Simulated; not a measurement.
Ligand exchange: CH8O2Si2 + C2H11NSi2 → Si3H8O2 + C3H11NSi

Species: CH8O2Si2 `C[SiH](O)O[SiH3]`, singlet; C2H11NSi2 `C[SiH2]N(C)[SiH3]`, singlet; Si3H8O2 `O[SiH]([SiH3])O[SiH3]`, singlet; C3H11NSi `C[SiH2]N(C)C`, singlet. The partners trade CH3 for SiH3: Si–CH3 and N–SiH3 bonds give way to Si–SiH3 and N–CH3.

Shapes, held fixed at every level: PBE0-D4/def2-TZVP. Flexible molecules stand in one conformer, not always the lowest. Programs: an electronic-structure code. Electronic energies: no zero-point or thermal term.

```
               level                    kind  ΔE (kJ/mol)  less CCSD(T)/CBS estimate
       HF/def2-TZVPP            Hartree–Fock       +156.2                       +7.7
   PBE-D4/def2-TZVPP                     GGA       +122.8                      -25.7
  wB97M-V/def2-TZVPP  range-separated hybrid       +151.0                       +2.5
      MP2/def2-TZVPP     perturbation theory       +157.3                       +8.8
  CCSD(T)/def2-TZVPP   coupled cluster or CI       +146.4                       -2.1
     CCSD/def2-TZVPP   coupled cluster or CI       +148.2                       -0.3
CCSD(T)/CBS estimate   coupled cluster or CI       +148.5                        0.0
```

The highest level, CCSD(T)/CBS estimate, gives ΔE = +148.5 kJ/mol; the levels span +122.8 to +157.3. The column of differences is taken from that level and isn't an error. No measured value is set beside it here. The CBS estimate extrapolates MP2 from def2-TZVPP and def2-QZVPP and adds CCSD(T) − MP2 in the triple-zeta set, cores frozen.

Timing: 15 of the runs behind this (inputs of 13 to 16 atoms) needed 1.9 s to 2.1 min of wall time each (median 7 s), on 2 threads of AMD EPYC 7R13 (where recorded), plus one NVIDIA H100 GPU for 13 of the runs. Some hosts and some GPUs were shared, and the program was a development build.
